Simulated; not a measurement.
Program: an electronic-structure code.

Input:

```yaml
crystal:
  periodic: [false, false, false]
  atoms:
    - { symbol: B, position_ang: [-0.076084, -0.280139, -0.542595] }
    - { symbol: F, position_ang: [0.226611, 0.614179, 0.417115] }
    - { symbol: O, position_ang: [0.925452, -1.035028, -1.016821] }
    - { symbol: H, position_ang: [1.771714, -0.873119, -0.630121] }
    - { symbol: C, position_ang: [-1.556591, -0.392045, -1.045227] }
    - { symbol: H, position_ang: [-2.213938, -0.657786, -0.212855] }
    - { symbol: H, position_ang: [-1.901671, 0.575817, -1.418556] }
    - { symbol: H, position_ang: [-1.67068, -1.135053, -1.833123] }
    - { symbol: Br, position_ang: [0.520009, 3.255293, 3.030917] }
    - { symbol: H, position_ang: [0.367279, 2.25858, 2.042966] }
basis:
  gaussian: { orbitals: def2-SVPD }
hamiltonian:
  xc: hf
neb:
  order_check: false
  images: 5
  f_tol: 0.05
  max_iterations: 8
  final_atoms:
    - { symbol: B, position_ang: [0.47470498, 0.04391628, -0.53974141] }
    - { symbol: F, position_ang: [-1.55030703, 1.78501361, 2.45912024] }
    - { symbol: O, position_ang: [1.44006689, -0.84458862, -0.77396767] }
    - { symbol: H, position_ang: [1.15605325, -1.6765831, -1.11859324] }
    - { symbol: C, position_ang: [-1.06319986, -0.1557431, -0.79647478] }
    - { symbol: H, position_ang: [-1.30124827, -1.15570611, -1.16699047] }
    - { symbol: H, position_ang: [-1.63441412, 0.02065516, 0.11759717] }
    - { symbol: H, position_ang: [-1.41310252, 0.57542351, -1.53032065] }
    - { symbol: Br, position_ang: [1.10533275, 1.76845217, 0.18597445] }
    - { symbol: H, position_ang: [-0.82178507, 1.96985919, 1.95509635] }
  initial_path:
    images:
      - { positions_ang: [[-0.076084, -0.280139, -0.542595], [0.226611, 0.614179, 0.417115], [0.925452, -1.035028, -1.016821], [1.771714, -0.873119, -0.630121], [-1.556591, -0.392045, -1.045227], [-2.213938, -0.657786, -0.212855], [-1.901671, 0.575817, -1.418556], [-1.67068, -1.135053, -1.833123], [0.520009, 3.255293, 3.030917], [0.367279, 2.25858, 2.042966]] }
      - { positions_ang: [[-0.05263417, -0.18468921, -0.35306072], [0.15657757, 0.4838587, 0.83864296], [1.01873221, -0.73155904, -0.90595002], [1.67237269, -0.94798352, -0.65891797], [-1.5047997, -0.27911049, -0.94827287], [-2.13814772, -0.74772114, -0.27547672], [-1.92579815, 0.67642247, -1.13258286], [-1.51798542, -0.80705392, -1.83668242], [0.40564322, 2.93581746, 2.17647794], [0.27814045, 1.93271769, 1.88752269]] }
      - { positions_ang: [[-0.02918433, -0.08923942, -0.16352644], [0.08654414, 0.35353841, 1.26017091], [1.11201242, -0.42809008, -0.79507905], [1.57303138, -1.02284803, -0.68771494], [-1.45300839, -0.16617597, -0.85131875], [-2.06235743, -0.83765627, -0.33809844], [-1.94992529, 0.77702793, -0.84660972], [-1.36529083, -0.47905485, -1.84024183], [0.29127745, 2.61634191, 1.32203888], [0.1890019, 1.60685537, 1.73207937]] }
      - { positions_ang: [[-0.0057345, 0.00621036, 0.02600784], [0.01651071, 0.22321811, 1.68169887], [1.20529262, -0.12462112, -0.68420807], [1.47369007, -1.09771255, -0.71651191], [-1.40121709, -0.05324146, -0.75436462], [-1.98656715, -0.92759141, -0.40072017], [-1.97405244, 0.8776334, -0.56063658], [-1.21259625, -0.15105577, -1.84380125], [0.17691167, 2.29686637, 0.46759983], [0.09986336, 1.28099306, 1.57663606]] }
      - { positions_ang: [[0.15441199, 0.018779, -0.16257524], [-0.50576187, 0.74381661, 1.94083933], [1.28355071, -0.36461029, -0.71412794], [1.36781113, -1.2906694, -0.85053902], [-1.28854468, -0.08740867, -0.76840134], [-1.75812752, -1.00362964, -0.6561436], [-1.86083967, 0.59197399, -0.33455866], [-1.27943167, 0.09110399, -1.73930772], [0.48638536, 2.1207283, 0.3737247], [-0.20735279, 1.5106151, 1.70278949]] }
      - { positions_ang: [[0.31455849, 0.03134764, -0.35115833], [-1.02803445, 1.26441511, 2.19997979], [1.3618088, -0.60459945, -0.7440478], [1.26193219, -1.48362625, -0.98456613], [-1.17587227, -0.12157589, -0.78243806], [-1.5296879, -1.07966787, -0.91156703], [-1.74762689, 0.30631457, -0.10848075], [-1.34626709, 0.33326375, -1.63481418], [0.79585905, 1.94459024, 0.27984958], [-0.51456893, 1.74023715, 1.82894292]] }
      - { positions_ang: [[0.47470498, 0.04391628, -0.53974141], [-1.55030703, 1.78501361, 2.45912024], [1.44006689, -0.84458862, -0.77396767], [1.15605325, -1.6765831, -1.11859324], [-1.06319986, -0.1557431, -0.79647478], [-1.30124827, -1.15570611, -1.16699047], [-1.63441412, 0.02065516, 0.11759717], [-1.41310252, 0.57542351, -1.53032065], [1.10533275, 1.76845217, 0.18597445], [-0.82178507, 1.96985919, 1.95509635]] }
  spring: -5.0
```

Run as:

```bash
$ dft run input.yaml --threads 4 --pin off --max-ram 5120MiB --backend cpu --events-out ev --progress --plain --runs-dir out
```

Q: What happens when this is run?

A: The program refused the input.

```
Error: invalid value for `neb.spring`: must be finite and > 0; got -5 eV/Å²
```

The run behind this (10 atoms in its input) lasted 0.03 s of wall time on 4 threads of Arm Neoverse V1. The host was shared with other jobs. The program was a development build.
